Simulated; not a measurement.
Reactions of FH₅N₃Nb, SMILES `[NH]=[Nb]([NH2])([NH2])[F]`.

Program: an electronic-structure code. Geometries: PBE0-D4/def2-TZVP. ΔE: electronic, gas phase. CCSD(T)/CBS adds triple-zeta CCSD(T) − MP2 to the extrapolated MP2 energy (def2 sets, frozen cores). Functionals use def2-TZVPP. B3LYP here is the variant with VWN-RPA as its local correlation; programs differ in this. def2 core potentials past Kr. For In, Nb outer-core shells are correlated without core-valence functions, which leaves a few kJ/mol of doubt a bond. Each species was taken in one conformer, which may not be the lowest.

```
                                                                                                   reaction  HF/CBS(def2) (kJ/mol)  PBE-D4 (kJ/mol)  ωB97X-V (kJ/mol)  B3LYP-D4 (kJ/mol)  CCSD(T)/CBS(def2) (kJ/mol)
                           `[NH]=[Nb]([NH2])([NH2])[F]` + `C=NCO` → `[NH]=[Nb]([NH2])([NH2])[OH]` + `C=NCF`                     33               34                34                 31                          32
                `[NH]=[Nb]([NH2])([NH2])[F]` + `F[Si]1(F)CO1` → `[NH]=[Nb]([NH2])([F])[F]` + `N[Si]1(F)CO1`                    -28              -32               -34                -29                         -20
`[NH]=[Nb]([NH2])([NH2])[F]` + `[CH3][In]([OH])[Cl]` → `[NH]=[Nb]([NH2])([F])[Cl]` + `[CH3][In]([NH2])[OH]`                     38               26                28                 29                          23
                     `[NH]=[Nb]([NH2])([NH2])[F]` + `Oc1cccnc1` → `[NH]=[Nb]([NH2])([OH])[F]` + `Nc1cccnc1`                    -69              -68               -69                -69                         -66
      `[NH]=[Nb]([NH2])([NH2])[F]` + `C[Si](Cl)(Cl)C#N` → `[NH]=[Nb]([NH2])([NH2])[Cl]` + `C[Si](F)(Cl)C#N`                    -61              -37               -41                -46                         -54
```

Largest T1 diagnostic: 0.020, for `[NH]=[Nb]([NH2])([OH])[F]`.

Wall-clock times of runs on species here (7 to 13 atoms): PBE-D4/def2-TZVPP single point (16 runs), 0.85 to 7 s each on 2 to 4 threads, plus one NVIDIA H100 GPU for one of the runs; PBE0-D4/def2-TZVP vibrational analysis (16 runs), 39 s to 4.6 min each on 2 to 4 threads, plus one NVIDIA H100 GPU for 3 of the runs. They ran on various AMD EPYC, Arm Neoverse and Intel Xeon processors (where recorded). Some hosts and some GPUs were shared with other jobs. The program was a development build.
